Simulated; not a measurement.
Results of a calculation; reference values are marked as such.
Lr VIII, configuration [Rn] 5f10 (the NIST ground configuration).

Code: a radial shooting solver on a logarithmic mesh with Libxc functionals. Model: scalar-relativistic Kohn-Sham, LB94 model potential, spin-polarised, spherical densities, finite nucleus; open shells are filled with parallel spins first (spin-orbit coupling, left out, can overturn this in heavy ions); Fermi nuclear charge, rms radius 5.95 fm (estimated from 0.836 A^(1/3) + 0.57 fm).

Energy parts (hartree):
| part | energy |
|---|---|
| kinetic | 46710.1925 |
| electron-nucleus | -96953.8200 |
| Hartree | 13340.3849 |
(The LB94 potential has no energy functional, so no total or exchange-correlation energy is given.)

Orbitals (lengths in bohr, moments of r in powers of bohr; <r^-3> diverges for s and p1/2; r(max) is where P^2 peaks):
orbital  occ.  eigenvalue (hartree)  <r^-3>      <r^2>       <r^4>    r(max)
1s down     1             -5671.354       -  0.0001863   1.038e-07  0.006484
1s up       1             -5671.354       -  0.0001863   1.038e-07  0.006484
2s down     1             -1114.156       -   0.002738  0.00001335   0.04010
2s up       1             -1114.155       -   0.002738  0.00001335   0.04010
2p down     3             -883.4902   78570   0.002632  0.00001394   0.03563
2p up       3             -883.4891   78570   0.002632  0.00001394   0.03563
3s up       1             -294.6489       -    0.01763   0.0004702    0.1147
3s down     1             -294.6409       -    0.01763   0.0004701    0.1147
3p up       3             -232.2386   19930    0.01993   0.0006211    0.1205
3p down     3             -232.2276   19930    0.01992   0.0006209    0.1205
3d up       5             -187.3002    1966    0.01679   0.0004892   0.09914
3d down     5             -187.2928    1966    0.01679   0.0004891   0.09914
4s up       1             -83.11806       -    0.07969    0.009038    0.2543
4s down     1             -83.09594       -    0.07972    0.009045    0.2543
4p up       3             -62.89411    5530    0.09639     0.01342    0.2778
4p down     3             -62.88038    5525    0.09644     0.01343    0.2778
4d up       5             -45.78700   509.1     0.1039     0.01634    0.2803
4d down     5             -45.77490   508.6     0.1039     0.01636    0.2804
4f up       7             -28.82604   118.8    0.09656     0.01591    0.2383
4f down     7             -28.80795   118.7    0.09663     0.01593    0.2383
5s up       1             -22.80151       -     0.3172      0.1401    0.5121
5s down     1             -22.78815       -     0.3165      0.1394    0.5119
5p up       3             -16.17570    1491     0.4133      0.2414    0.5772
5p down     3             -16.14253    1499     0.4119      0.2397    0.5766
5d up       5             -10.19058   117.2     0.5438      0.4363    0.6403
5d down     5             -10.13916   118.2     0.5412      0.4324    0.6393
6s up       1              -6.63235       -      1.363       2.585     1.039
6s down     1              -6.55187       -      1.369       2.613     1.039
6p up       3              -4.85190   303.0      1.975       5.463     1.237
6p down     3              -4.78492   297.9      1.996       5.590     1.240
5f up       7              -4.63642   17.72     0.9046       1.385    0.7424
5f down     3              -4.56794   17.92     0.9027       1.388    0.7395

The highest occupied level is 5f down at -124.30 eV. For comparison, the ionisation energy in NIST's Atomic Spectra Database is 121 eV (theoretical). In exact Kohn-Sham theory the highest level is minus the ionisation energy, but local and semilocal functionals leave it too shallow, through self-interaction and a potential that decays too fast; potentials with the right tail come closer. The electron density at the nucleus is 1.786e+07 e/bohr^3 (large components only). The density falls to 0.001 e/bohr^3 at r = 2.77 bohr. Summed over all electrons, <r^2> = 35.69 bohr^2, which gives a Langevin (diamagnetic) susceptibility term of -28.3 x 10^-6 cm^3/mol. Spin moment in Bohr magnetons: 4.

Run time: the calculation behind this took 0.38 s of wall time on one thread (processor not recorded).
